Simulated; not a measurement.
At, configuration [Hg] 6p5. Calculated with a radial shooting solver on a logarithmic mesh with Libxc functionals: Dirac Kohn-Sham, PBEsol, spin-unpolarised, spherical densities, finite nucleus; open shells fill j = l - 1/2 first; Fermi nuclear charge, rms radius 5.5391 fm.

Unscreened Slater integrals over Kohn-Sham orbitals (hartree). Large and small components are both included.

| integral | value |
|---|---|
| F0(6p3/2,6p3/2) | 0.32786 |
| F2(6p3/2,6p3/2) | 0.17440 |
| F0(6p3/2,6p1/2) | 0.35060 |
| G2(6p3/2,6p1/2) | 0.17930 |
| F0(6p3/2,6s1/2) | 0.37519 |
| G1(6p3/2,6s1/2) | 0.21158 |
| F0(6p3/2,5d5/2) | 0.41227 |
| F2(6p3/2,5d5/2) | 0.11906 |
| G1(6p3/2,5d5/2) | 0.038871 |
| G3(6p3/2,5d5/2) | 0.034365 |
| F0(6p1/2,6p1/2) | 0.38008 |
| F0(6p1/2,6s1/2) | 0.41355 |
| G1(6p1/2,6s1/2) | 0.27297 |
| F0(6p1/2,5d5/2) | 0.46856 |
| G3(6p1/2,5d5/2) | 0.056636 |
| F0(6s1/2,6s1/2) | 0.45958 |
| F0(6s1/2,5d5/2) | 0.54587 |
| G2(6s1/2,5d5/2) | 0.10865 |
| F0(5d5/2,5d5/2) | 0.79036 |
| F2(5d5/2,5d5/2) | 0.41545 |
| F4(5d5/2,5d5/2) | 0.27930 |

Time and hardware: the run behind this needed 0.13 s on one thread (processor not recorded).
